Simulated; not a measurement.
`S=CB(S)Cl` + `[OH][GeH2][CH2]Cl` → `S=CBS` + `[OH][GeH]([Cl])[CH2]Cl`  (redistribution)

Calculated with an electronic-structure code (gas phase, PBE0-D4/def2-TZVP geometries, no zero-point term in ΔE). CCSD(T)/CBS adds triple-zeta CCSD(T) − MP2 to the extrapolated MP2 energy (def2 sets, frozen cores). This one scheme is used for every species. DFT in def2-TZVPP. B3LYP here is the variant with VWN-RPA as its local correlation; programs differ in this. For Ge outer-core shells are correlated without core-valence functions, which leaves a few kJ/mol of doubt a bond. Scalar relativity is left out up to krypton. One conformer a species, not always the lowest.

| level | ΔE (kJ/mol) | difference from CCSD(T)/CBS |
| --- | --- | --- |
| PBE-D4 | -11.5 | 0.4 |
| r2SCAN-D4 | -12.6 | -0.7 |
| B3LYP-D4 | -14.0 | -2.1 |
| ωB97X-V | -13.6 | -1.7 |
| B2PLYP | -14.4 | -2.5 |
| PBE | -12.3 | -0.4 |
| PBE0 | -13.2 | -1.3 |
| B3LYP | -15.3 | -3.4 |
| HF/def2-TZVPP | -20.9 | -9.0 |
| MP2/def2-TZVPP | -10.7 | 1.2 |
| CCSD/def2-TZVPP | -13.2 | -1.3 |
| CCSD(T)/def2-TZVPP | -12.8 | -0.9 |
| SCS-MP2/def2-QZVPP | -11.6 | 0.3 |
| HF/CBS(def2) | -20.7 | -8.8 |
| MP2/CBS(def2) | -9.8 | 2.1 |
| CCSD/CBS(def2) | -12.2 | -0.3 |
| CCSD(T)/CBS | -11.9 | 0 |

Largest T1 diagnostic among the species: 0.017.

In def2-TZVPP, CCSD(T) changes the Hartree–Fock value by +8.1 kJ/mol (the triples alone add +0.3 kJ/mol) and MP2 changes it by +10.2 kJ/mol.

CCSD(T)/CBS has its own doubt, a few kJ/mol and more with outer-core shells, so smaller differences from it don't rank the levels.

Wall times of runs on species here (7 to 9 atoms): PBE-D4/def2-TZVPP single point (4 runs), 2.1 to 3.7 s each; PBE0-D4/def2-TZVP vibrational analysis (2 runs), 2 to 2.6 min each. They ran on 2 to 4 threads of various AMD EPYC and Arm Neoverse processors (where recorded). Some hosts were shared with other jobs. The program was a development build.
